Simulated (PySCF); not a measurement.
Method: B3LYP-D3(BJ)/def2-TZVP // r2SCAN-D4/def2-SVP in PySCF. Isolated molecules, 0 K electronic values unless said otherwise. One relaxed conformer stands for a flexible species; it need not be the lowest. B3LYP has the VWN-RPA correlation part, as in Gaussian. 

Reference species: [Co(H2O)4(NH3)2]3+ (lower singlet) (charge +3, multiplicity 1).

| Item | Result |
|---|---|
| mean distance from the central atom to its bonded neighbours | 1.948 Å |
| HOMO–LUMO gap | 5.41 eV |
| coordination number | 6 |

Changed species: [Co(H2O)2(NH3)4]3+ (lower singlet) (4 of 6 H2O replaced by NH3, multiplicity 1; the reference has 2 of 6 H2O replaced by NH3, multiplicity 1).

Give the shifts of the mean distance from the central atom to its bonded neighbours, HOMO–LUMO gap and coordination number.

the mean distance from the central atom to its bonded neighbours rises by 0.030 Å, to 1.978 Å; the HOMO–LUMO gap rises by 0.34 eV, to 5.75 eV; the coordination number hardly moves.
